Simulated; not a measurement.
This geometry of CH$_{2}$AlNO (6 atoms, charge 0, multiplicity 1) is a first-order saddle point.

Method: RKS BHLYP/6-31G* in the program.

```xyz
6
Properties=species:S:1:pos:R:3
N 0.810 -0.727 -1.274
C 0.236 -0.207 -0.359
O 0.520 -0.164 0.995
Al -0.972 0.734 0.817
H 1.308 -1.112 -2.029
H -1.902 1.477 1.849
```

**Question.** Which two structures does it join? (They come from a converged band through this point; their orientation in space is the band's.)

**Answer.** No bond is made or broken. The dihedral H5–N1–C2–O3 changes from 180 to 0° by way of a nearly straight angle H5–N1–C2 (up to 177°), not by a turn about the bond.

Image 0:

```xyz
6
Properties=species:S:1:pos:R:3
N 1.109 -0.892 -1.077
C 0.363 -0.309 -0.272
O 0.302 -0.540 1.089
Al -0.857 0.706 0.750
H 0.970 -0.549 -2.016
H -1.888 1.584 1.526
```

Image 10:

```xyz
6
Properties=species:S:1:pos:R:3
N 0.799 -0.484 -1.513
C 0.191 -0.085 -0.507
O 0.312 -0.494 0.833
Al -0.898 0.745 0.765
H 1.468 -1.213 -1.273
H -1.872 1.531 1.695
```

**Question.** How far does it lie above each of them?

**Answer.** 21.0 kcal/mol above the first and 20.8 kcal/mol above the second. This is the barrier of this one path; another mechanism may lie lower.

The run took 4.1 min on 1 thread of Intel(R) Xeon(R) 6975P-C (Granite Rapids) (shared host), peak memory 0.14 GiB.
